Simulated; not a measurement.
Ionisation ladder of copper, from Cu I to Cu III. Each ion is in the ground configuration listed by NIST, and IE = E(next ion) - E(this ion). Method: Dirac Kohn-Sham, PBE, spin-unpolarised, spherical densities, finite nucleus; open shells fill j = l - 1/2 first; Fermi nuclear charge, rms radius 3.8823 fm; computed with a radial shooting solver on a logarithmic mesh with Libxc functionals.

species  configuration  E (hartree)  IE, Delta-SCF (eV)  -e(HOMO) (eV)   HOMO  <r> HOMO (bohr)  IE, NIST (eV)  kind  error (eV)
Cu I     [Ar] 3d10 4s1  -1654.89433               8.149          4.610  4s1/2             2.94          7.726  exp.      +0.422
Cu II        [Ar] 3d10  -1654.59487              21.213         13.550  3d5/2             1.02         20.292  exp.      +0.921
Cu III        [Ar] 3d9  -1653.81530              38.876         29.495  3d5/2            0.925          36.84  exp.      +2.035

Reference values: NIST Atomic Spectra Database (exp. = measured, semi-emp. = semi-empirical, theory = theoretical value adopted there). The ionisation energy per charge of the ion left behind rises most, in proportion, at Cu II ([Ar] 3d10), from 8.149 to 10.607 eV. Against the entries that are not theoretical the mean signed error is +5.2 % and the largest +5.5 %. Spin polarisation and multiplet splitting are left out, so open shells lie too high by an amount that depends on their filling.

Beside tabulated values, note that spin-unpolarised runs miss the spin-polarisation part of the exchange energy of open shells.

Cost: 4 timed runs behind this took 0.09 to 3.4 s of wall time each, on one thread (processor not recorded).
